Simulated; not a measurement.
Program: an electronic-structure code. Geometries: PBE0-D4/def2-TZVP. ΔE: electronic, gas phase. CCSD(T)/CBS adds triple-zeta CCSD(T) − MP2 to the extrapolated MP2 energy (def2 sets, frozen cores). Functionals use def2-TZVPP. One conformer a species, not always the lowest.

`C[CH2][AlH][CH2]C` + `N[Si](O)(F)Cl` → `CN[Si](O)(F)Cl` + `C[CH2][AlH][CH3]`  (substitution at a C–C bond)

`C[CH2][AlH][CH2]C`:

Cartesian coordinates in Å:
```
C -0.797 1.709 -0.788
C 0.519 1.777 -0.016
Al 1.231 0.153 0.828
C 0.475 -1.654 0.683
C -0.722 -1.897 -0.232
H -0.744 0.999 -1.618
H -1.078 2.678 -1.211
H -1.624 1.385 -0.151
H 0.454 2.534 0.778
H 1.320 2.156 -0.668
H 2.549 0.317 1.715
H 0.234 -1.965 1.711
H 1.308 -2.314 0.403
H -0.495 -1.647 -1.272
H -1.047 -2.942 -0.218
H -1.584 -1.289 0.055
```

`N[Si](O)(F)Cl`:

Cartesian coordinates in Å:
```
N 0.245 -0.563 1.047
Si -0.370 0.112 -0.371
O 0.799 0.406 -1.456
F -1.385 -0.808 -1.164
Cl -1.402 1.783 0.173
H -0.258 -0.482 1.915
H 0.828 -1.384 1.019
H 1.542 0.936 -1.163
```

`CN[Si](O)(F)Cl`:

```xyz
11

C    -0.520    1.156    0.885
N    -0.625    0.349   -0.317
Si    0.545   -0.761   -0.811
O     0.832   -1.898    0.310
F     0.000   -1.379   -2.168
Cl    2.383    0.024   -1.205
H     0.073    0.625    1.632
H    -0.037    2.124    0.708
H    -1.507    1.336    1.319
H    -1.204    0.756   -1.035
H     0.061   -2.333    0.682
```

`C[CH2][AlH][CH3]`:

Z-matrix (Å, degrees):
```
C
C 1 1.528
H 1 1.094 2 111.7
H 1 1.094 2 111.7 3 119.3
H 1 1.094 2 112.4 3 -120.4
Al 2 1.962 1 116.9 3 -59.7
H 2 1.099 1 110.3 3 63.3
H 2 1.099 1 110.3 3 177.4
C 6 1.955 2 122.5 1 -0.1
H 6 1.596 2 118.5 1 179.9
H 9 1.096 6 110.7 2 -120.6
H 9 1.096 6 110.8 2 122.2
H 9 1.093 6 113.4 2 0.7
```

(1) Is it downhill or uphill in electronic energy at CCSD(T)/CBS, and by how much? (An estimate is asked.)

(2) What do these levels give: ωB97M-V, r2SCAN, MP2/def2-TZVPP, SCS-MP2/def2-QZVPP, HF/CBS(def2), CCSD/CBS(def2)? (Estimate.)

Largest T1 diagnostic among the species: 0.010.

## Answers

(1) The program gave: Uphill: ΔE = +21.5 kJ/mol.

(2) The program gave: ωB97M-V 19.4, r2SCAN 18.9, MP2/def2-TZVPP 22.0, SCS-MP2/def2-QZVPP 20.8, HF/CBS(def2) 16.1, CCSD/CBS(def2) 21.2 kJ/mol.

In def2-TZVPP, CCSD(T) changes the Hartree–Fock value by +4.0 kJ/mol (the triples alone add +0.2 kJ/mol) and MP2 changes it by +5.8 kJ/mol.

Wall-clock times of runs on species here (8 to 16 atoms): PBE0-D4/def2-TZVPP single point (4 runs), 2 to 4.6 s each; B97M-V/def2-TZVPP single point (3 runs), 5.5 to 14 s each; wB97M-V/def2-TZVPP single point (4 runs), 7.5 to 17 s each; PBE0-D4/def2-TZVP relaxation (4 runs), 24 to 59 s each; PBE0-D4/def2-TZVP vibrational analysis (3 runs), 2 to 5 min each; CCSD(T)/def2-TZVPP single point (4 runs), 52 s to 17 min each. They ran on 4 threads of various AMD EPYC, Arm Neoverse and Intel Xeon processors. The hosts were shared with other jobs. The program was a development build.
